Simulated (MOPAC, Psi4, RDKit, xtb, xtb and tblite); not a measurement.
Two geometries of C6H16O2Si2, SMILES COC(=O)[SiH2][SiH2]C(C)(C)C, relaxed at GFN2-xTB with one dihedral held; other torsions can differ between them too.

Structure A

```
26

C     -4.0061     0.0393    -0.8261
O     -3.0257    -0.4346     0.0916
C     -2.2924     0.4802     0.7290
O     -2.4265     1.6693     0.5574
Si    -1.0842    -0.3678     1.9520
Si     0.8721     0.8310     2.2628
C      0.6095     2.6873     2.7083
C      1.8803     3.2562     3.3415
C     -0.5470     2.8245     3.6990
C      0.2778     3.4910     1.4508
H     -3.5273     0.6079    -1.6259
H     -4.7186     0.6877    -0.3124
H     -4.5050    -0.8397    -1.2254
H     -0.9264    -1.7210     1.4121
H     -1.8958    -0.5133     3.1704
H      1.7849     0.7744     1.1071
H      1.6147     0.2127     3.3767
H      1.7485     4.3125     3.5761
H      2.7261     3.1629     2.6634
H      2.1244     2.7318     4.2631
H     -0.6703     3.8658     3.9974
H     -1.4804     2.4928     3.2470
H     -0.3671     2.2353     4.5971
H     -0.6366     3.1285     0.9873
H      0.1345     4.5424     1.7007
H      1.0849     3.4252     0.7234
```

Structure B

```
26

C      4.6081     0.3501    -0.2950
O      3.4522    -0.1276     0.3828
C      2.4385     0.7347     0.5594
O      2.4720     1.8758     0.1745
Si     0.9925    -0.1190     1.4883
Si     1.5884    -2.3094     1.9314
C      1.1716    -3.4643     0.4453
C      1.6908    -4.8765     0.7130
C     -0.3419    -3.5253     0.2402
C      1.8231    -2.9285    -0.8293
H      4.3758     0.5376    -1.3454
H      4.9520     1.2809     0.1604
H      5.3641    -0.4257    -0.2046
H      0.7588     0.7249     2.6656
H     -0.1757     0.1037     0.6240
H      3.0136    -2.4942     2.2475
H      0.8517    -2.8372     3.0938
H      1.4471    -5.5390    -0.1178
H      2.7713    -4.8749     0.8388
H      1.2444    -5.2870     1.6161
H     -0.5872    -4.1727    -0.6020
H     -0.7503    -2.5370     0.0357
H     -0.8360    -3.9218     1.1249
H      1.4404    -1.9386    -1.0757
H      1.6171    -3.5889    -1.6723
H      2.9025    -2.8558    -0.7121
```

Which is lower in energy at the level PBE0-D3(BJ)/def2-SVP // GFN2-xTB (Psi4), and by how much?

A is lower, by 3.91 kJ/mol (dihedral O2–C3–Si5–Si6: 150° in A, 0° in B).

E(B) − E(A) in kJ/mol at the other levels, on the same two geometries: GFN2-xTB (xtb and tblite) 1.95; MMFF94 // GFN2-xTB (RDKit) 1.55; PBE0/def2-SVP // GFN2-xTB (Psi4) 5.23; PBE/def2-SVP // GFN2-xTB (Psi4) 5.05; PBE-D3(BJ)/def2-SVP // GFN2-xTB (Psi4) 3.76; UFF // GFN2-xTB (RDKit) -6.94; PM6, restricted, heats of formation // GFN2-xTB (MOPAC) 5.43; PM3, restricted, heats of formation // GFN2-xTB (MOPAC) 1.67; GFN1-xTB // GFN2-xTB (xtb) -0.35.
